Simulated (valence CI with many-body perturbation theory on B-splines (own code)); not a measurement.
Results of a calculation; reference values are marked as such.
## Ac56+: magnetic and hyperfine properties of the levels

Level of theory: configuration interaction combined with many-body perturbation theory (CI+MBPT): five valence electrons over a frozen Dirac-Fock core [Ar] 3d10, radial functions for each j: 9 s, 9 p, 8 d, 6 f, 3 g, 1 h, with the one-electron correlation potential Σ1 (screened to all orders), the two-electron term Σ2, the three-electron term Σ3, Breit, model QED; selected single and double excitations, second order for the rest (own B-spline code, finite nucleus).

The last digits are not significant, and no measured levels were compared; by estimate large intervals hold to a few tenths of a per cent, small ones and those within an open d or f shell to about a per cent. Among the levels kept, up to 350 cm⁻¹ of a level comes from second order outside the variational space, and about a tenth of that is noise between levels of different J, which matters for small intervals.

A/g_I is the dipole constant over the nuclear g factor μ/I (μ in nuclear magnetons, uniformly magnetised nucleus), B/Q the quadrupole constant per barn. Both hold the static response of the core; the bare values leave it out. Large factors of s and p1/2 electrons are usually good to 5 to 10 %; those of open d and f shells near neutrality can be off by tens of per cent, and small factors of p3/2, d and f electrons come from cancelling terms and can be off by a factor of two or in sign, in half-filled shells by more. B is blank for J = 1/2, where it vanishes, and for nearly pure S terms. Energies count from the lowest level.

Levels are named by their leading jj configuration (3d3/2^4 stands for four electrons in 3d with j = 3/2), which in mixed levels can hold well under half, so a name can repeat and another be missing. Letters in brackets count levels of one name in rising energy.

| Level | E (eV) | g | A/g_I (MHz) | A/g_I bare | B/Q (MHz/b) | B/Q bare |
| --- | --- | --- | --- | --- | --- | --- |
| (4s^2 4p1/2^2 4p3/2) J=3/2 | 0.00 | 1.342 | 119000 | 114000 | 247000 | 240000 |
| (4s^2 4p1/2^2 4d3/2) J=3/2 | 208.81 | 0.784 | 61400 | 61700 | 43900 | 43600 |
| (4s^2 4p1/2 4p3/2^2) J=3/2 | 249.95 | 1.458 | -154000 | -151000 | 16300 | 15900 |
| (4s^2 4p1/2 4p3/2^2) J=5/2 | 256.91 | 1.192 | 396000 | 385000 | -698 | -656 |
| (4s^2 4p1/2 4p3/2^2) J=1/2 | 265.93 | 0.654 | 1500000 | 1460000 |  |  |
| (4s^2 4p1/2^2 4d5/2) J=5/2 | 271.60 | 1.199 | 28000 | 28400 | 33400 | 33200 |
| (4s 4p1/2^2 4p3/2^2) J=5/2 | 389.94 | 1.465 | 933000 | 907000 | 46900 | 45700 |
| (4s 4p1/2^2 4p3/2^2) J=1/2 | 409.84 | 2.048 | 4140000 | 4020000 |  |  |
| (4s 4p1/2^2 4p3/2^2) J=3/2 | 411.82 | 1.177 | -663000 | -645000 | -33000 | -32200 |
| (4s^2 4p1/2 4p3/2 4d3/2) J=5/2 [a] | 457.40 | 0.959 | 296000 | 289000 | -26400 | -25300 |
| (4s^2 4p1/2 4p3/2 4d3/2) J=3/2 [a] | 458.43 | 0.899 | 273000 | 267000 | -150000 | -146000 |
| (4s^2 4p1/2 4p3/2 4d3/2) J=1/2 [a] | 458.51 | 0.190 | 625000 | 613000 |  |  |
| (4s^2 4p1/2 4p3/2 4d3/2) J=7/2 | 464.69 | 1.023 | 291000 | 283000 | 276000 | 270000 |
| (4s^2 4p1/2 4p3/2 4d3/2) J=5/2 [b] | 483.89 | 1.159 | -20600 | -19800 | 259000 | 253000 |
| (4s^2 4p1/2 4p3/2 4d3/2) J=3/2 [b] | 486.47 | 1.194 | 39400 | 38000 | 20900 | 20000 |
| (4s^2 4p1/2 4p3/2 4d3/2) J=1/2 [b] | 487.58 | 1.695 | 631000 | 611000 |  |  |
| (4s^2 4p1/2^2 4f5/2) J=5/2 | 501.35 | 0.847 | 6510 | 7870 | 3490 | 2270 |
| (4s^2 4p1/2 4p3/2 4d5/2) J=7/2 [a] | 510.68 | 1.307 | -99200 | -96300 | 273000 | 267000 |
| (4s^2 4p3/2^3) J=3/2 | 517.15 | 1.312 | 123000 | 118000 | -263000 | -256000 |
| (4s^2 4p1/2 4p3/2 4d5/2) J=9/2 | 518.67 | 1.184 | 219000 | 213000 | 275000 | 269000 |
| (4s^2 4p1/2 4p3/2 4d5/2) J=3/2 [a] | 519.19 | 1.343 | -243000 | -236000 | -98400 | -95700 |
| (4s^2 4p1/2^2 4f7/2) J=7/2 | 520.24 | 1.138 | 10900 | 11800 | -3090 | -4910 |
| (4s^2 4p1/2 4p3/2 4d5/2) J=5/2 [a] | 521.78 | 1.118 | 311000 | 304000 | -183000 | -178000 |
| (4s^2 4p1/2 4p3/2 4d5/2) J=5/2 [b] | 535.26 | 1.281 | -113000 | -110000 | 10300 | 10300 |
| (4s^2 4p1/2 4p3/2 4d5/2) J=7/2 [b] | 536.66 | 1.129 | 257000 | 251000 | -8090 | -7400 |
| (4s^2 4p1/2 4p3/2 4d5/2) J=3/2 [b] | 540.04 | 0.934 | 457000 | 447000 | 26800 | 26200 |
| (4s^2 4p1/2 4p3/2 4d5/2) J=1/2 | 541.98 | 1.213 | -499000 | -482000 |  |  |
| (4s 4p1/2^2 4p3/2 4d3/2) J=5/2 [a] | 595.60 | 1.258 | 709000 | 690000 | 78200 | 76000 |
| (4s 4p1/2^2 4p3/2 4d3/2) J=3/2 [a] | 596.45 | 1.272 | 406000 | 395000 | -216 | -640 |
| (4s 4p1/2^2 4p3/2 4d3/2) J=1/2 [a] | 596.77 | 2.363 | 2270000 | 2210000 |  |  |
| (4s 4p1/2^2 4p3/2 4d3/2) J=7/2 | 602.57 | 1.246 | 676000 | 658000 | 264000 | 258000 |
| (4s 4p1/2^2 4p3/2 4d3/2) J=3/2 [b] | 614.45 | 1.002 | 305000 | 297000 | -137000 | -133000 |
| (4s 4p1/2^2 4p3/2 4d3/2) J=5/2 [b] | 622.60 | 0.921 | -280000 | -272000 | 171000 | 168000 |
| (4s 4p1/2^2 4p3/2 4d3/2) J=1/2 [b] | 622.70 | 0.545 | 657000 | 642000 |  |  |
| (4s 4p1/2 4p3/2^3) J=3/2 [a] | 646.58 | 1.552 | 786000 | 764000 | -216000 | -211000 |
| (4s 4p1/2^2 4p3/2 4d5/2) J=9/2 | 647.62 | 1.344 | 528000 | 514000 | 277000 | 270000 |
| (4s 4p1/2 4p3/2^3) J=5/2 | 657.98 | 1.305 | 1190000 | 1160000 | -291000 | -284000 |
| (4s 4p1/2^2 4p3/2 4d5/2) J=5/2 [a] | 659.79 | 1.376 | 822000 | 801000 | -141000 | -137000 |
| (4s 4p1/2^2 4p3/2 4d5/2) J=7/2 [a] | 666.68 | 1.252 | 285000 | 278000 | 160000 | 156000 |
| (4s 4p1/2^2 4p3/2 4d5/2) J=3/2 [a] | 667.64 | 1.127 | -461000 | -446000 | -136000 | -133000 |

**Question.** Take the isotope of mass number 227, with I = 3/2, μ = 1.1 μN and Q = 1.74 b. What is the hyperfine structure of (4s^2 4p1/2 4p3/2^2) J=1/2?

**Answer.** From the table A = 1100000 MHz. Shifts from the centre of gravity in MHz: F = 1: -1380000, F = 2: 825000.

Timing: the run behind this needed 3.7 min of wall time on one thread of Arm Neoverse V1. The host was shared with other jobs.
